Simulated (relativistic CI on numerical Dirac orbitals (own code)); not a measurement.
Method of calculation: Dirac-Coulomb-Breit CI, orbitals from a KLI potential per configuration, model QED (radiative potential, 1s self-energy scaled to tabulated hydrogen-like ionisation energies up to Z = 110 and extrapolated), unscaled Slater integrals (own radial code, finite nucleus).

Configurations in the expansion (outside the closed core [Ar] 3d10): 4s2 4p6, 4s2 4p5 4d, 4s2 4p5 4f, 4s 4p6 4d, 4s 4p6 4f, 4s2 4p5 5s, 4s2 4p5 5p, 4p6 4d 4f, 4s2 4p5 5d, 4s 4p6 5s, 4s2 4p5 5f, 4s2 4p5 5g, 4s 4p6 5p, 4s2 4p5 6s, 4p6 4f 5s, 4s 4p6 5d, 4s2 4p5 6p, 4s 4p6 5f, 4s 4p6 5g, 4s2 4p5 6d, 4s2 4p5 6f, 4p6 4d2, 4p5 4d3, 4p5 4d2 4f, 4p5 4d2 5s, 4p5 4d2 5p, 4p6 4f2, 4p5 4d 4f2, 4p5 4f3, 4p5 4f2 5s, 4p5 4f2 5p, 4p6 4d 5s, 4p5 4d 4f 5s, 4p5 4d 5s2, 4p5 4d 5s 5p. Double excitations out of closed p, d and f shells are left out; levels of such configurations are missing from the list, as are those of other unlisted configurations, and high levels can miss mixing partners. These lack a partner that the ground configuration has and come out too high: 4s2 4p5 5d, 4s2 4p5 5f, 4s2 4p5 5g, 4s2 4p5 6s, 4s2 4p5 6p.

At this charge energies of transitions that change n are usually good to better than 1 %, and those within a shell (Δn = 0) to a few per cent.

Outline of the computed level scheme of Rg LXXVI. Lowest level of each configuration: 4s2 4p6 1S_0 at 0.00 eV; 4s2 4p5 4d 3P°_0 at 288.10 eV; 4s2 4p5 4f 3D_1 at 797.07 eV; 4s 4p6 4d 3D_1 at 1418.73 eV; 4s2 4p5 5s 3P°_2 at 1900.86 eV; 4s 4p6 4f 3F°_2 at 1924.73 eV; 4s2 4p5 5p 3P_1 at 2008.34 eV; 4s2 4p5 5d 3P°_0 at 2559.78 eV.

Some strong electric-dipole decays among the lowest 45 levels: 4s2 4p5 5s 1P°_1 → 4s2 4p6 1S_0 (5.2e+13 s⁻¹); 4s2 4p5 4d 3D°_1 → 4s2 4p6 1S_0 (4.5e+13 s⁻¹); 4s 4p6 4d 3D_2 → 4s2 4p5 4d 3F°_3 (3.3e+13 s⁻¹); 4s 4p6 4f 3F°_3 → 4s2 4p5 4f 3G_4 (3.1e+13 s⁻¹); 4s 4p6 4f 3F°_4 → 4s2 4p5 4f 3G_5 (3.0e+13 s⁻¹); 4s 4p6 4d 3D_3 → 4s2 4p5 4d 3F°_4 (3.0e+13 s⁻¹); 4s2 4p5 5p 3D_2 → 4s2 4p5 4d 3F°_3 (2.9e+13 s⁻¹); 4s 4p6 4d 3D_1 → 4s2 4p5 4d 3P°_1 (2.1e+13 s⁻¹).

LS names give the leading component of a level, which can be under half, so a name can repeat, a term be missing and a line seem to break the LS rules.

Run time: the calculation behind this took 7 s of wall time on one thread of Arm Neoverse N1. The host was shared with other jobs.
